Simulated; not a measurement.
Neutral copernicium, 112 electrons, occupied as [Rn] 5f14 6d9.5 7s2 7d0.5 (fractional occupations, a model configuration).

All-electron calculation, Dirac Kohn-Sham, PBE, spin-unpolarised, spherical densities, point nucleus; open shells fill j = l - 1/2 first. Program: a radial shooting solver on a logarithmic mesh with Libxc functionals.

Energy parts (eV):
total: -1293201.57
kinetic: 1894887.86
electron-nucleus: -3628795.44
Hartree: 459928.69
exchange-correlation: -19222.68

Orbitals (lengths in bohr, moments of r in powers of bohr; r(max) is where P^2 peaks):
| orbital | occ. | eigenvalue (eV) | r(max) |
|---|---|---|---|
| 1s1/2 | 2 | -192967.2 | 0.005187 |
| 2s1/2 | 2 | -39217.88 | 0.03435 |
| 2p1/2 | 2 | -37964.06 | 0.02249 |
| 2p3/2 | 4 | -27055.84 | 0.03458 |
| 3s1/2 | 2 | -10492.09 | 0.09920 |
| 3p1/2 | 2 | -9941.489 | 0.09052 |
| 3p3/2 | 4 | -7303.059 | 0.1139 |
| 3d3/2 | 4 | -6539.269 | 0.08612 |
| 3d5/2 | 6 | -6091.933 | 0.09180 |
| 4s1/2 | 2 | -2992.031 | 0.2200 |
| 4p1/2 | 2 | -2734.556 | 0.2150 |
| 4p3/2 | 4 | -1983.396 | 0.2578 |
| 4d3/2 | 4 | -1612.271 | 0.2438 |
| 4d5/2 | 6 | -1491.924 | 0.2547 |
| 4f5/2 | 6 | -1004.879 | 0.2082 |
| 4f7/2 | 8 | -969.5037 | 0.2129 |
| 5s1/2 | 2 | -774.2856 | 0.4388 |
| 5p1/2 | 2 | -661.9044 | 0.4440 |
| 5p3/2 | 4 | -447.3348 | 0.5246 |
| 5d3/2 | 4 | -292.0532 | 0.5423 |
| 5d5/2 | 6 | -261.9341 | 0.5648 |
| 6s1/2 | 2 | -140.5166 | 0.8707 |
| 6p1/2 | 2 | -100.8348 | 0.9174 |
| 5f5/2 | 6 | -79.2493 | 0.6084 |
| 5f7/2 | 8 | -72.9429 | 0.6209 |
| 6p3/2 | 4 | -56.6236 | 1.114 |
| 6d3/2 | 4 | -14.0916 | 1.343 |
| 7s1/2 | 2 | -12.9265 | 2.036 |
| 6d5/2 | 5.5 | -10.8188 | 1.430 |
| 7p1/2 | 0 | -5.5557 | 2.449 |
| 7p3/2 | 0 | -2.6209 | 3.411 |
| 7d3/2 | 0.5 | -0.4440 | 14.72 |
| 7d5/2 | 0 | -0.4399 | 14.82 |

The highest occupied level is 7d3/2 at -0.444 eV. The configuration is held as typed, so some empty levels lie below it. Summed over all electrons, <r^2> = 204.3 bohr^2, which gives a Langevin (diamagnetic) susceptibility term of -162 x 10^-6 cm^3/mol. The density falls to 0.001 e/bohr^3 at r = 4.17 bohr.

Run on one thread of a shared host, so times are rough (Arm Neoverse V2): 0.32 s of CPU time, 0.32 s wall, 21 iterations on 2728 mesh points.
